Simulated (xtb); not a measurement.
xtb input (GFN1-xTB):

```bash
xtb mol.xyz --gfn 1 --sp --chrg 1 --uhf 0
```
mol.xyz:
```
2

Pb    -0.00000000    -0.00000000    -1.05929191
I      0.00000000     0.00000000     1.63890446
```

Output:

```
           -------------------------------------------------
          |                Calculation Setup                |
           -------------------------------------------------

           -------------------------------------------------
          |                 G F N 1 - x T B                 |
           -------------------------------------------------

        Reference                      10.1021/acs.jctc.7b00118
      * Hamiltonian:
        H0-scaling (s, p, d)           1.850000    2.250000    2.000000
        zeta-weighting                 0.000000
      * Dispersion:
        s8                             2.400000
        a1                             0.630000
        a2                             5.000000
        s9                             0.000000
      * Repulsion:
        kExp                           1.500000
        rExp                           1.000000
      * Coulomb:
        alpha                          2.000000
        third order                    atomic
        anisotropic                    false
      * Halogen bond correction:
        rad-scale                      1.300000
        damping                        0.440000

          ...................................................
          :                      SETUP                      :
          :.................................................:
          :  # basis functions                  14          :
          :  # atomic orbitals                  13          :
          :  # shells                            5          :
          :  # electrons                        10          :
          :  # halogen bonds                     0          :
          :  max. iterations                   250          :
          :  Hamiltonian                  GFN1-xTB          :
          :  restarted?                      false          :
          :  GBSA solvation                  false          :
          :  PC potential                    false          :
          :  electronic temp.          300.0000000     K    :
          :  accuracy                    1.0000000          :
          :  -> integral cutoff          0.2500000E+02      :
          :  -> integral neglect         0.1000000E-07      :
          :  -> SCF convergence          0.1000000E-05 Eh   :
          :  -> wf. convergence          0.2000000E-04 e    :
          :  Broyden damping             0.4000000          :
          :  net charge                          1          :
          :  unpaired electrons                  0          :
          ...................................................

 iter      E             dE          RMSdq      gap      omega  full diag
   1     -5.1323585 -0.513236E+01  0.442E+00    2.69       0.0  T
   2     -5.0727732  0.595853E-01  0.885E+00    5.19       1.0  T
   3     -5.1468846 -0.741113E-01  0.634E+00    4.39       1.0  T
   4     -4.7325274  0.414357E+00  0.145E+01    2.21       1.0  T
   5     -5.2036160 -0.471089E+00  0.333E-01    3.35       1.0  T
   6     -5.1925032  0.111127E-01  0.204E+00    2.98       1.0  T
   7     -5.2005723 -0.806906E-02  0.113E+00    3.10       1.0  T
   8     -5.2026562 -0.208389E-02  0.716E-01    3.16       1.0  T
   9     -5.2039148 -0.125859E-02  0.242E-01    3.24       1.0  T
  10     -5.2040408 -0.126051E-03  0.113E-01    3.26       1.0  T
  11     -5.2040698 -0.289315E-04  0.491E-02    3.27       1.4  T
  12     -5.2040761 -0.635924E-05  0.106E-02    3.28       6.7  T
  13     -5.2040764 -0.312042E-06  0.421E-04    3.28     168.1  T
  14     -5.2040764 -0.483505E-09  0.564E-05    3.28    1254.8  T
  15     -5.2040764 -0.873879E-11  0.140E-06    3.28   50504.3  T

   *** convergence criteria satisfied after 15 iterations ***

         #    Occupation            Energy/Eh            Energy/eV
      -------------------------------------------------------------
         1        2.0000           -1.0852035             -29.5299
         2        2.0000           -0.9835885             -26.7648
         3        2.0000           -0.6495602             -17.6754
         4        2.0000           -0.6361078             -17.3094
         5        2.0000           -0.6361078             -17.3094 (HOMO)
         6                         -0.5155945             -14.0300 (LUMO)
         7                         -0.5155945             -14.0300
         8                         -0.3651942              -9.9374
         9                         -0.2700071              -7.3473
        10                         -0.2700071              -7.3473
       ...                                ...                  ...
        13                         -0.0345362              -0.9398
      -------------------------------------------------------------
                  HL-Gap            0.1205133 Eh            3.2793 eV
             Fermi-level           -0.5758511 Eh          -15.6697 eV

 SCC (total)                   0 d,  0 h,  0 min,  0.002 sec
 SCC setup                      ...        0 min,  0.000 sec (  2.948%)
 Dispersion                     ...        0 min,  0.000 sec (  1.188%)
 classical contributions        ...        0 min,  0.000 sec (  0.803%)
 integral evaluation            ...        0 min,  0.000 sec ( 19.942%)
 iterations                     ...        0 min,  0.001 sec ( 51.714%)
 molecular gradient             ...        0 min,  0.000 sec ( 19.197%)
 printout                       ...        0 min,  0.000 sec (  3.751%)

         :::::::::::::::::::::::::::::::::::::::::::::::::::::
         ::                     SUMMARY                     ::
         :::::::::::::::::::::::::::::::::::::::::::::::::::::
         :: total energy              -5.192735181117 Eh    ::
         :: gradient norm              0.020164128980 Eh/a0 ::
         :: HOMO-LUMO gap              3.279333547944 eV    ::
         ::.................................................::
         :: SCC energy                -5.204076436869 Eh    ::
         :: -> electrostatic           0.136545318120 Eh    ::
         :: repulsion energy           0.011837439990 Eh    ::
         :: dispersion energy         -0.000496184238 Eh    ::
         :: halogen bond corr.         0.000000000000 Eh    ::
         :: add. restraining           0.000000000000 Eh    ::
         :: total charge               1.000000000000 e     ::
         :::::::::::::::::::::::::::::::::::::::::::::::::::::

           -------------------------------------------------
          |                Property Printout                |
           -------------------------------------------------

    * Orbital Energies and Occupations

         #    Occupation            Energy/Eh            Energy/eV
      -------------------------------------------------------------
         1        2.0000           -1.0852035             -29.5299
         2        2.0000           -0.9835885             -26.7648
         3        2.0000           -0.6495602             -17.6754
         4        2.0000           -0.6361078             -17.3094
         5        2.0000           -0.6361078             -17.3094 (HOMO)
         6                         -0.5155945             -14.0300 (LUMO)
         7                         -0.5155945             -14.0300
         8                         -0.3651942              -9.9374
         9                         -0.2700071              -7.3473
        10                         -0.2700071              -7.3473
        11                         -0.2375179              -6.4632
        12                         -0.2375179              -6.4632
        13                         -0.0345362              -0.9398
      -------------------------------------------------------------
                  HL-Gap            0.1205133 Eh            3.2793 eV
Note: The following floating-point exceptions are signalling: IEEE_DENORMAL
normal termination of xtb
             Fermi-level           -0.5758511 Eh          -15.6697 eV

  Mulliken/CM5 charges         n(s)   n(p)   n(d)
     1Pb    0.88416  0.87665   1.993  1.123  0.000
     2I     0.11584  0.12335   1.993  4.908 -0.017

Wiberg/Mayer (AO) data.
largest (>0.10) Wiberg bond orders for each atom

 ---------------------------------------------------------------------------
     #   Z sym  total        # sym  WBO       # sym  WBO       # sym  WBO
 ---------------------------------------------------------------------------
     1  82 Pb   1.673 --     2 I    1.673
     2  53 I    1.673 --     1 Pb   1.673
 ---------------------------------------------------------------------------

Topologies differ in total number of bonds
Writing topology from bond orders to xtbtopo.mol

 dipole moment from electron density (au)
     X       Y       Z
  -0.0000  -0.0000  -1.8650  total (Debye):    4.740

           -------------------------------------------------
          | TOTAL ENERGY               -5.192735181117 Eh   |
          | GRADIENT NORM               0.020164128980 Eh/α |
          | HOMO-LUMO GAP               3.279333547944 eV   |
           -------------------------------------------------

------------------------------------------------------------------------
------------------------------------------------------------------------
 total:
 SCF:
```
